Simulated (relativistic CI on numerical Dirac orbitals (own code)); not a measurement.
Rf³⁷⁺: sensitivity of the levels to the model

Base calculation: Dirac-Coulomb-Breit CI, separate exchange-only KLI orbitals for each configuration, model QED (radiative potential, 1s self-energy scaled to tabulated hydrogen-like ionisation energies), unscaled Slater integrals.

Configuration list (outside the closed core [Kr] 4d10): 4f14.5s2.5p5, 4f14.5s.5p6, 4f14.5s2.5p4.5d, 4f14.5s2.5p4.5f, 4f14.5s.5p5.5d, 4f14.5s2.5p4.5g, 4f14.5s.5p5.5f, 4f13.5s2.5p6, 4f14.5p6.5d, 4f14.5s2.5p3.5d.5f, 4f14.5s2.5p4.6s, 4f14.5s.5p5.5g, 4f14.5s.5p4.5d2, 4f14.5s2.5p4.6p, 4f14.5p6.5f, 4f14.5p6.6s, 4f14.5s2.5p3.5f.6s, 4f14.5s.5p4.5d.6s, 4f14.5s.5p5.6s, 4f13.5s2.5p5.5d, 4f14.5s2.5p4.6d, 4f14.5p6.5g, 4f14.5s2.5p3.5f.5g, 4f14.5s.5p4.5d.5g, 4f14.5p5.5d2, 4f14.5p4.5d3, 4f14.5p4.5d2.5f, 4f14.5p4.5d2.5g, 4f14.5s2.5p3.5d.6s, 4f14.5s2.5p2.5d2.6s, 4f14.5s2.5p2.5d.5f.6s, 4f14.5s.5p3.5d2.6s, 4f14.5s2.5p2.5d.5g.6s, 4f14.5s.5p3.5d.5f.6s, 4f14.5s2.5p3.6s2, 4f14.5s2.5p2.5d.6s2, 4f14.5s2.5p2.5f.6s2, 4f14.5s.5p3.5d.6s2, 4f14.5s2.5p2.5g.6s2, 4f14.5s.5p3.5f.6s2. Double excitations out of closed p, d and f shells are left out; levels of such configurations are missing from the list, as are those of other unlisted configurations, and high levels can miss mixing partners. These lack a partner that the ground configuration has and come out too high: 4f13.5s2.5p6, 4f14.5s2.5p4.6s, 4f14.5s2.5p4.6p, 4f13.5s2.5p5.5d, 4f14.5s2.5p4.6d.

Variants: (1) configuration mixing switched off. Shifts of the energy above 4f14.5s2.5p5 2P°_3/2, in eV, for the lowest level and the first level of each name with at least 55 % of one term (blank where a level changes its place among those of its configuration and J or its character, or is not in the variant):

| Level | Base | Δ(1) |
| --- | --- | --- |
| 4f14.5s2.5p5 2P°_3/2 | 0.000 | 0.000 |
| 4f14.5s2.5p4.5d 2D_3/2 | 146.601 | +1.081 |
| 4f14.5s2.5p5 2P°_1/2 | 156.377 | +0.450 |
| 4f14.5s2.5p4.5d 4F_9/2 | 164.070 | +1.115 |
| 4f14.5s2.5p4.5d 2P_1/2 | 167.096 | +2.963 |
| 4f14.5s.5p6 2S_1/2 | 253.539 | +7.156 |
| 4f14.5s2.5p4.5d 4D_1/2 | 288.009 | +1.535 |
| 4f14.5s2.5p4.5d 2G_7/2 | 295.646 | +1.913 |
| 4f14.5s2.5p4.5d 2G_9/2 | 322.084 | +1.741 |
| 4f14.5s2.5p4.5f 4D°_1/2 | 348.282 | +0.970 |
| 4f14.5s2.5p4.5f 4G°_11/2 | 355.005 | -0.622 |
| 4f14.5s2.5p4.5f 2F°_7/2 | 361.649 | -0.333 |
| 4f14.5s.5p5.5d 4P°_1/2 | 388.831 | -0.795 |
| 4f14.5s.5p5.5d 4P°_3/2 | 393.303 | -1.266 |
| 4f14.5s.5p5.5d 2P°_1/2 | 406.988 | -1.447 |
| 4f14.5s.5p5.5d 2F°_5/2 | 408.135 | -1.584 |
| 4f14.5s2.5p4.6s 4P_5/2 | 409.720 | +1.821 |
| 4f14.5s2.5p4.6s 2P_3/2 | 412.050 | +1.883 |
| 4f14.5s.5p5.5d 4F°_9/2 | 417.754 | -0.714 |
| 4f14.5s2.5p4.6s 2S_1/2 | 417.785 | +2.142 |
| 4f14.5s.5p5.5d 4D°_7/2 | 424.682 | -0.438 |
| 4f14.5s.5p5.5d 2F°_7/2 | 433.496 | -0.127 |

At this charge energies of transitions that change n are usually good to better than 1 %, and those within a shell (Δn = 0) to a few per cent.

Ionisation energy from the two ground configurations alone: base 1372.12 eV.

LS names give the leading component of a level, which can be under half, so a name can repeat, a term be missing and a line seem to break the LS rules.

Timing: of two timed runs behind this, the shorter needed 10 s of wall time and the longer 11 s, on one thread of Arm Neoverse V2. The hosts were shared with other jobs, which can slow a run.
